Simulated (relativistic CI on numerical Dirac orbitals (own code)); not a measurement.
## Ra LIX: computed level list

Calculated at this level of theory: Dirac-Coulomb-Breit CI, KLI orbitals optimised for each configuration, QED by a radiative potential, unscaled Slater integrals (own radial code, finite nucleus).

Configuration list (outside the closed core [Ar]): 3d10 4s2, 3d10 4s 4p, 3d10 4p2, 3d10 4s 4d, 3d10 4s 4f, 3d10 4d2, 3d10 4p 4d, 3d10 4f2, 3d10 4p 4f, 3d10 4d 4f, 3d10 4s 5s, 3d10 4s 5p, 3d10 4s 5d, 3d10 4s 5f, 3d10 4s 5g, 3d10 4s 6s, 3d10 4s 6p, 3d10 4s 6d, 3d10 4s 6f, 3d9 4s2 4p, 3d10 4s 7s, 3d9 4s2 4d, 3d9 4s2 4f, 3d9 4s2 5s, 3d9 4s2 5p, 3d9 4s2 5d. Double excitations out of closed p, d and f shells are left out; levels of such configurations are missing from the list, as are those of other unlisted configurations, and high levels can miss mixing partners. These lack a partner that the ground configuration has and come out too high: 3d9 4s2 4p, 3d9 4s2 4d, 3d9 4s2 4f, 3d9 4s2 5s, 3d9 4s2 5p.

| No. | Configuration | Term | J | E (10³ cm⁻¹) | % | Next component (%) | Lifetime (s) |
| --- | --- | --- | --- | --- | --- | --- | --- |
| 1 | 3d10 4s2 | 1S | 0 | 0.0 | 99 |  |  |
| 2 | 3d10 4s 4p | 3P° | 0 | 966.2 | 100 |  |  |
| 3 | 3d10 4s 4p | 3P° | 1 | 1047.3 | 72 | 28 1P° | 2.97e-11 |
| 4 | 3d10 4p2 | 3P | 0 | 2205.2 | 69 | 31 1S | 5.09e-12 |
| 5 | 3d10 4s 4p | 3P° | 2 | 2997.4 | 100 |  | 1.29e-08 |
| 6 | 3d10 4s 4p | 1P° | 1 | 3175.4 | 72 | 28 3P° | 3.55e-13 |
| 7 | 3d10 4p2 | 3P | 1 | 4165.4 | 100 |  | 4.61e-13 |
| 8 | 3d10 4p2 | 1D | 2 | 4178.8 | 63 | 32 3P | 7.92e-13 |
| 9 | 3d10 4s 4d | 3D | 1 | 4685.1 | 100 |  | 3.18e-13 |
| 10 | 3d10 4s 4d | 3D | 2 | 4734.4 | 73 | 24 1D | 2.64e-13 |
| 11 | 3d10 4s 4d | 3D | 3 | 5104.3 | 100 |  | 1.41e-12 |
| 12 | 3d10 4s 4d | 1D | 2 | 5192.5 | 71 | 26 3D | 1.13e-12 |
| 13 | 3d10 4p 4d | 3F° | 2 | 5701.2 | 75 | 20 1D° | 8.88e-12 |
| 14 | 3d10 4p 4d | 3D° | 1 | 5888.0 | 52 | 30 1P° | 2.38e-13 |
| 15 | 3d10 4p 4d | 3P° | 2 | 6224.1 | 48 | 34 3D° | 1.30e-12 |
| 16 | 3d10 4p 4d | 3F° | 3 | 6228.3 | 50 | 27 1F° | 1.76e-12 |
| 17 | 3d10 4p2 | 3P | 2 | 6229.2 | 64 | 35 1D | 2.36e-13 |
| 18 | 3d10 4p2 | 1S | 0 | 6315.9 | 68 | 31 3P | 2.54e-13 |
| 19 | 3d10 4s 4f | 3F° | 2 | 6855.2 | 100 |  | 1.62e-12 |
| 20 | 3d10 4s 4f | 3F° | 3 | 6860.2 | 71 | 28 1F° | 2.24e-12 |
| 21 | 3d10 4s 4f | 3F° | 4 | 6969.3 | 100 |  | 3.08e-12 |
| 22 | 3d10 4s 4f | 1F° | 3 | 7017.5 | 69 | 28 3F° | 2.42e-12 |
| 23 | 3d10 4p 4d | 3D° | 2 | 7810.7 | 51 | 26 1D° | 1.97e-13 |
| 24 | 3d10 4p 4d | 3P° | 0 | 7843.9 | 100 |  | 2.00e-13 |
| 25 | 3d10 4p 4d | 3P° | 1 | 7857.6 | 60 | 36 3D° | 1.97e-13 |
| 26 | 3d10 4p 4d | 3F° | 3 | 7874.5 | 47 | 32 1F° | 1.94e-13 |
| 27 | 3d10 4p 4f | 3G | 3 | 7923.0 | 73 | 19 1F | 1.53e-12 |
| 28 | 3d10 4p 4f | 3F | 2 | 7987.1 | 47 | 30 1D | 1.56e-12 |
| 29 | 3d10 4p 4f | 3D | 3 | 8077.3 | 52 | 31 3F | 2.12e-12 |
| 30 | 3d10 4p 4f | 3G | 4 | 8084.0 | 43 | 31 1G | 2.84e-12 |
| 31 | 3d10 4p 4d | 3F° | 4 | 8157.6 | 100 |  | 4.90e-13 |
| 32 | 3d10 4p 4d | 3P° | 2 | 8222.5 | 46 | 40 1D° | 3.92e-13 |
| 33 | 3d10 4p 4d | 3D° | 3 | 8345.3 | 59 | 40 1F° | 3.06e-13 |
| 34 | 3d10 4p 4d | 1P° | 1 | 8376.5 | 65 | 23 3P° | 3.54e-13 |
| 35 | 3d10 4d2 | 3F | 2 | 9444.8 | 72 | 24 1D | 1.64e-13 |
| 36 | 3d10 4d2 | 3P | 0 | 9543.0 | 68 | 32 1S | 1.67e-13 |
| 37 | 3d10 4d2 | 3F | 3 | 9821.3 | 84 | 8 3d10 4p 4f 3F | 3.08e-13 |
| 38 | 3d10 4d2 | 1G | 4 | 9829.9 | 56 | 17 3d10 4p 4f 3G | 3.64e-13 |
| 39 | 3d10 4d2 | 3P | 2 | 9867.4 | 39 | 28 1D | 2.91e-13 |
| 40 | 3d10 4d2 | 3P | 1 | 9908.5 | 100 |  | 2.66e-13 |
| 41 | 3d10 4p 4f | 3F | 3 | 9967.9 | 33 | 32 1F | 3.44e-13 |
| 42 | 3d10 4p 4f | 3D | 2 | 10003.1 | 43 | 40 3F | 3.47e-13 |
| 43 | 3d10 4p 4f | 3D | 1 | 10018.1 | 100 |  | 3.70e-13 |
| 44 | 3d10 4p 4f | 3F | 4 | 10029.7 | 58 | 32 3G | 4.07e-13 |
| 45 | 3d10 4p 4f | 3G | 5 | 10082.6 | 100 |  | 4.64e-13 |
| 46 | 3d10 4p 4f | 3D | 3 | 10095.6 | 44 | 31 1F | 4.00e-13 |
| 47 | 3d10 4p 4f | 1G | 4 | 10101.0 | 41 | 40 3d10 4d2 3F | 4.22e-13 |
| 48 | 3d10 4p 4f | 1D | 2 | 10167.9 | 49 | 31 3D | 4.23e-13 |
| 49 | 3d10 4d2 | 3F | 4 | 10350.1 | 47 | 30 1G | 4.97e-13 |
| 50 | 3d10 4d2 | 1D | 2 | 10351.9 | 45 | 35 3P | 6.01e-13 |
| 51 | 3d10 4d2 | 1S | 0 | 10428.7 | 68 | 32 3P | 6.98e-13 |
| 52 | 3d10 4d 4f | 3H° | 4 | 11505.9 | 83 | 16 1G° | 3.50e-13 |
| 53 | 3d10 4d 4f | 3F° | 2 | 11552.3 | 62 | 31 1D° | 2.89e-13 |
| 54 | 3d10 4d 4f | 3G° | 3 | 11631.8 | 74 | 14 1F° | 2.64e-13 |
| 55 | 3d10 4d 4f | 1G° | 4 | 11676.4 | 34 | 30 3G° | 3.17e-13 |
| 56 | 3d10 4d 4f | 3D° | 1 | 11697.1 | 49 | 29 1P° | 2.62e-13 |
| 57 | 3d10 4d 4f | 3H° | 5 | 11708.7 | 79 | 13 1H° | 3.78e-13 |
| 58 | 3d10 4d 4f | 3F° | 3 | 11716.0 | 51 | 30 3D° | 2.96e-13 |
| 59 | 3d10 4d 4f | 3P° | 2 | 11759.1 | 53 | 29 3D° | 2.83e-13 |
| 60 | 3d10 4d 4f | 3G° | 4 | 11993.4 | 60 | 31 1G° | 7.56e-13 |
| 61 | 3d10 4d 4f | 3F° | 3 | 12016.8 | 36 | 28 3D° | 7.15e-13 |
| 62 | 3d10 4d 4f | 3D° | 2 | 12018.7 | 46 | 30 3F° | 7.83e-13 |
| 63 | 3d10 4d 4f | 3H° | 6 | 12051.8 | 100 |  | 1.66e-12 |
| 64 | 3d10 4d 4f | 3G° | 5 | 12068.6 | 48 | 32 1H° | 6.79e-13 |
| 65 | 3d10 4d 4f | 3F° | 4 | 12069.2 | 71 | 19 1G° | 1.08e-12 |
| 66 | 3d10 4d 4f | 3P° | 1 | 12073.4 | 60 | 38 3D° | 7.51e-13 |
| 67 | 3d10 4d 4f | 3P° | 0 | 12076.4 | 100 |  | 7.60e-13 |
| 68 | 3d10 4d 4f | 3P° | 2 | 12151.7 | 43 | 34 1D° | 9.06e-13 |
| 69 | 3d10 4d 4f | 1F° | 3 | 12200.4 | 51 | 42 3D° | 8.28e-13 |
| 70 | 3d10 4d 4f | 1H° | 5 | 12218.5 | 55 | 44 3G° | 7.43e-13 |

Energies count from the lowest computed level; ° marks odd parity; lifetimes are radiative, by E1, M1, E2, M2, E3 decay to levels of this space only; some are left blank where a channel outside the calculation adds to the decay or the decay crosses a small, uncertain gap.

The mean weight of the leading LS term, summed over parents, in these 70 levels is 67 %, and that of the leading jj configuration (from the same eigenvectors) 94 %, so jj coupling describes them better and the LS labels are nominal.

At this charge energies of transitions that change n are usually good to better than 1 %, and those within a shell (Δn = 0) to a few per cent.

LS names give the leading component of a level, which can be under half, so a name can repeat, a term be missing and a line seem to break the LS rules.

Cost: the calculation behind this took 1.2 s (wall time) on one thread of Intel Xeon 6975P-C (Granite Rapids). The host was shared with other jobs.
